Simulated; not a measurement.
Reaction (redistribution): `NC[SiH3]` + `C#C[SeH]` → `C#C[SiH2]CN` + H₂Se

Calculated with an electronic-structure code (gas phase, PBE0-D4/def2-TZVP geometries, no zero-point term in ΔE). CCSD(T)/CBS adds triple-zeta CCSD(T) − MP2 to the extrapolated MP2 energy (def2 sets, frozen cores). DFT in def2-TZVPP. For Se outer-core shells are correlated without core-valence functions, which leaves a few kJ/mol of doubt a bond. Scalar relativity is left out up to krypton. One conformer a species, not always the lowest.

`NC[SiH3]`:

```xyz
10

N     1.180   -0.907   -0.275
C     0.455    0.350   -0.421
Si   -1.241    0.215    0.386
H     1.349   -1.116    0.701
H     2.083   -0.865   -0.731
H     0.288    0.539   -1.487
H     0.977    1.237   -0.029
H    -1.080   -0.203    1.808
H    -2.086   -0.788   -0.310
H    -1.925    1.538    0.359
```

`C#C[SeH]`:

```xyz
5

C     0.167   -1.294   -0.030
C     0.090   -0.115    0.199
Se    0.028    1.642    0.681
H     0.230   -2.335   -0.243
H    -0.515    2.103   -0.607
```

`C#C[SiH2]CN`:

```xyz
12

C    -0.538    2.612   -0.617
C     0.167    1.678   -0.323
Si    1.181    0.221    0.126
C     0.018   -1.179    0.591
N    -0.917   -1.430   -0.496
H    -1.151    3.444   -0.878
H     2.027   -0.138   -1.038
H     2.045    0.584    1.280
H     0.639   -2.069    0.745
H    -0.445   -0.949    1.564
H    -1.464   -0.602   -0.696
H    -1.564   -2.171   -0.260
```

H₂Se:

```xyz
3

Se    0.192    0.320   -0.574
H     0.623    0.379    0.827
H    -0.814   -0.699   -0.253
```

```json
{"level": "PBE-D4", "ΔE (kJ/mol)": "-75.7", "difference from CCSD(T)/CBS": "10.3"}
{"level": "r2SCAN-D4", "ΔE (kJ/mol)": "-83.3", "difference from CCSD(T)/CBS": "2.7"}
{"level": "ωB97M-V", "ΔE (kJ/mol)": "-84.4", "difference from CCSD(T)/CBS": "1.6"}
{"level": "PBE", "ΔE (kJ/mol)": "-73.6", "difference from CCSD(T)/CBS": "12.4"}
{"level": "PBE0", "ΔE (kJ/mol)": "-77.5", "difference from CCSD(T)/CBS": "8.5"}
{"level": "CCSD/def2-TZVPP", "ΔE (kJ/mol)": "-83.1", "difference from CCSD(T)/CBS": "2.9"}
{"level": "CCSD(T)/def2-TZVPP", "ΔE (kJ/mol)": "-82.3", "difference from CCSD(T)/CBS": "3.7"}
{"level": "HF/def2-QZVPP", "ΔE (kJ/mol)": "-87.0", "difference from CCSD(T)/CBS": "-1.0"}
{"level": "SCS-MP2/def2-QZVPP", "ΔE (kJ/mol)": "-82.3", "difference from CCSD(T)/CBS": "3.7"}
{"level": "HF/CBS(def2)", "ΔE (kJ/mol)": "-87.0", "difference from CCSD(T)/CBS": "-1.0"}
{"level": "CCSD(T)/CBS", "ΔE (kJ/mol)": "-86.0", "difference from CCSD(T)/CBS": "0"}
```

Largest T1 diagnostic among the species: 0.011.

In def2-TZVPP, CCSD(T) changes the Hartree–Fock value by +4.4 kJ/mol (the triples alone add +0.8 kJ/mol) and MP2 changes it by +5.5 kJ/mol. From PBE to PBE0 (25 % exact exchange), in def2-TZVPP and without D4, ΔE moves by −4.0 kJ/mol.

CCSD(T)/CBS has its own doubt, a few kJ/mol and more with outer-core shells, so smaller differences from it don't rank the levels.

Wall times of runs on species here (3 to 12 atoms): PBE-D4/def2-TZVPP single point (4 runs), 0.8 to 2 s each on 2 to 4 threads; r2SCAN-D4/def2-TZVPP single point (4 runs), 1.3 to 3.9 s each on 2 to 4 threads; wB97M-V/def2-TZVPP single point (4 runs), 1.8 to 9 s each on 2 to 4 threads; CCSD(T)/def2-QZVPP single point, 7.5 s on 2 threads; MP2/def2-QZVPP single point (3 runs), 8 to 14 s each on 2 to 4 threads; PBE0-D4/def2-TZVP vibrational analysis (3 runs), 4.5 to 81 s each on 2 threads. They ran on various AMD EPYC, Arm Neoverse and Intel Xeon processors. The hosts were shared, and the program was a development build.
